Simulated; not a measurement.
C7H10 can be A, `C=CC(C=C)=CC`, or B, `C/C=C1\C=CCC1`.

Computed with an electronic-structure code on PBE0-D4/def2-TZVP structures; ΔE is electronic, products minus reactants. CBS: MP2 limit from def2 TZ/QZ plus the TZ coupled-cluster correction, frozen cores. DFT in def2-TZVPP. B3LYP here is the variant with VWN-RPA as its local correlation; programs differ in this. One conformer a species, not always the lowest.

A:

```xyz
17

C     2.106    0.628   -0.325
C     0.999   -0.045   -0.622
C    -0.241   -0.070    0.167
C    -0.208   -0.084    1.631
C     0.839   -0.311    2.422
C    -1.446   -0.102   -0.432
C    -1.735   -0.096   -1.889
H     2.186    1.242    0.565
H     2.964    0.601   -0.986
H     0.985   -0.616   -1.546
H    -1.178    0.073    2.098
H     0.718   -0.329    3.499
H     1.830   -0.503    2.032
H    -2.319   -0.121    0.218
H    -0.836   -0.074   -2.504
H    -2.337    0.780   -2.154
H    -2.328   -0.973   -2.173
```

B:

```xyz
17

C     0.589    1.371   -2.226
C     0.516    1.307   -0.739
C     0.069    0.281   -0.010
C    -0.431   -1.004   -0.482
C    -0.705   -1.823    0.537
C    -0.408   -1.197    1.864
C    -0.009    0.247    1.504
H     1.618    1.538   -2.563
H     0.229    0.457   -2.700
H    -0.004    2.205   -2.615
H     0.864    2.190   -0.207
H    -0.550   -1.261   -1.526
H    -1.077   -2.836    0.435
H     0.401   -1.734    2.373
H    -1.269   -1.238    2.539
H    -0.767    0.953    1.853
H     0.936    0.544    1.963
```

(1) Which is lower in electronic energy at CCSD(T)/CBS, and by how much? (An estimate is asked.)

(2) Give E(B) − E(A) in kJ/mol with LDA (SPW92), HF/def2-TZVPP, PBE0-D4, PBE-D4, MP2/def2-TZVPP, B3LYP, CCSD(T)/def2-SVP. (An estimate is asked.)

Largest T1 diagnostic: 0.011.

Results:

(1) The calculation gave: B, by 79.4 kJ/mol.

(2) The calculation gave: LDA (SPW92) -107.1, HF/def2-TZVPP -75.8, PBE0-D4 -97.1, PBE-D4 -85.2, MP2/def2-TZVPP -88.8, B3LYP -69.8, CCSD(T)/def2-SVP -83.6. None reverses the order clearly.

At CCSD(T), def2-SVP lies −4.2 kJ/mol from the extrapolated value and def2-TZVPP −0.4 kJ/mol. From r2SCAN to r2SCAN0 (25 % exact exchange), in def2-TZVPP and without D4, E(B) − E(A) moves by −9.5 kJ/mol.

Wall-clock times of runs on species here (17 atoms): PBE0-D4/def2-TZVPP single point (2 runs), 2.1 to 6 s each; PBE-D4/def2-TZVPP single point (2 runs), 2.7 to 8 s each; CCSD(T)/def2-SVP single point (2 runs), 5 to 8 s each; CCSD(T)/def2-TZVPP single point (2 runs), 17 to 20 s each; PBE0-D4/def2-TZVP relaxation (2 runs), 45 to 60 s each. They ran on one NVIDIA H100 GPU, with 2 threads of AMD EPYC 7R13. The hosts and some GPUs were shared, so the times are rough. The program was a development build.
